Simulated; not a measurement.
A set of 12 reactions (ligand exchange), with CCSD(T)/CBS values in kJ/mol:

```tsv
reaction	ΔE
`O[Si](F)([SiH3])[SiH3]` + `[CH3][AlH][SiH2]S` → `[CH3][AlH][SiH2]S[SiH3]` + `O[SiH](F)[SiH3]`	-89.0
`C[SiH2][SiH](O)O` + `[OH][GeH3]` → `C[SiH2][O][GeH3]` + `O[SiH2]O`	-124.5
`[Cl][Ti]([Cl])([Cl])[c]1ccccc1` + HI → `[Cl][Ti]([Cl])([Cl])[I]` + `c1ccccc1`	-155.6
`[NH2][Sc]([NH2])[O][SiH3]` + `OB(S)S` → `[SiH3]OB(S)S` + `[NH2][Sc]([NH2])[OH]`	25.2
`CO[C](=N)[GeH3]` + H–F → `[F][GeH3]` + `COC=N`	-65.8
`[CH3][Ti-]1([OH])([OH])[O]C=CC=[O+]1` + H–F → `[CH3][Ti]([OH])([OH])[F]` + `O=C/C=C\O`	2.3
`[NH2][In]([OH])[O][SiH3]` + NH₃ → `[NH2][In]([NH2])[O][SiH3]` + H₂O	16.4
`C[SiH2][SiH](O)O` + `BN[SiH](C)C` → `BN([SiH2]C)[SiH](C)C` + `O[SiH2]O`	-64.7
`C[SiH](F)[SiH](F)F` + `O[SiH2]S` → `O[SiH2]S[SiH](F)F` + `C[SiH2]F`	-93.6
`O[SiH](Cl)[SiH2]Cl` + `C[SiH](O)O` → `C[Si@@H](O)O[Si@H](O)Cl` + `[SiH3]Cl`	-148.1
`O[SiH](Cl)[SiH2]Cl` + H–F → `F[SiH](Cl)[SiH2]Cl` + H₂O	-33.4
`C#[C][Ti]([OH])([F])[Cl]` + H–F → `C#[C][Ti]([OH])([F])[F]` + HCl	-12.0
```

Calculated with an electronic-structure code (gas phase, PBE0-D4/def2-TZVP geometries, no zero-point term in ΔE). CCSD(T)/CBS adds triple-zeta CCSD(T) − MP2 to the extrapolated MP2 energy (def2 sets, frozen cores). This one scheme is used for every species. DFT in def2-TZVPP. B3LYP here is the variant with VWN-RPA as its local correlation; programs differ in this. def2 core potentials past Kr. For Ge, I, In, Sc, Ti outer-core shells are correlated without core-valence functions, which leaves a few kJ/mol of doubt a bond. Scalar relativity is left out up to krypton. One conformer a species, not always the lowest. Close contacts that the SMILES don't draw, and that count in the energies: H···Al 1.98 Å in `[CH3][AlH][SiH2]S[SiH3]`.

(1) Give the mean, mean absolute and largest difference (level minus CCSD(T)/CBS, kJ/mol) for: PBE-D4, PBE0-D4, ωB97X-V, ωB97M-V, r2SCAN, PBE0, B3LYP, MP2/def2-TZVPP, SCS-MP2/def2-TZVPP, CCSD/def2-TZVPP, HF/def2-QZVPP, MP2/def2-QZVPP, HF/CBS(def2), MP2/CBS(def2). (Estimate.)

The largest T1 diagnostic in the set is 0.024, for `[Cl][Ti]([Cl])([Cl])[I]` (customary mark 0.02).

CCSD(T)/CBS is a level of theory with its own doubt, and the functionals carry their triple-zeta basis error, so these figures describe this set and don't rank the functionals.

## Answers

(1) Computed: 
```csv
level,mean,mean absolute,largest
PBE-D4,5.7,12.9,30.0
PBE0-D4,3.3,8.2,19.7
ωB97X-V,-1.7,7.9,-23.0
ωB97M-V,-3.9,5.4,-18.3
r2SCAN,-1.8,8.2,-21.3
PBE0,2.3,11.7,-29.3
B3LYP,-1.8,12.4,-34.0
MP2/def2-TZVPP,-5.2,6.3,-16.7
SCS-MP2/def2-TZVPP,-5.6,6.0,-11.8
CCSD/def2-TZVPP,-1.2,5.4,14.7
HF/def2-QZVPP,-9.7,15.0,-43.4
MP2/def2-QZVPP,-5.3,6.8,-19.0
HF/CBS(def2),-9.8,15.1,-43.7
MP2/CBS(def2),-4.6,6.9,-19.4
```

Wall-clock times of runs on species here (2 to 21 atoms): PBE-D4/def2-TZVPP single point (41 runs), 0.2 to 12 s each on 2 to 4 threads, plus one NVIDIA H100 GPU for 4 of the runs; wB97X-V/def2-TZVPP single point (41 runs), 0.4 to 16 s each on 2 to 4 threads, plus one NVIDIA H100 GPU for 4 of the runs; MP2/def2-QZVPP single point (33 runs), 4.9 to 41 s each on 2 to 4 threads, plus one NVIDIA H100 GPU for 5 of the runs; PBE0-D4/def2-TZVP vibrational analysis (30 runs), 0.8 s to 5 min each on 2 to 4 threads, plus one NVIDIA H100 GPU for one of the runs. They ran on various AMD EPYC, Arm Neoverse and Intel Xeon processors (where recorded). Some hosts and some GPUs were shared, and the program was a development build.
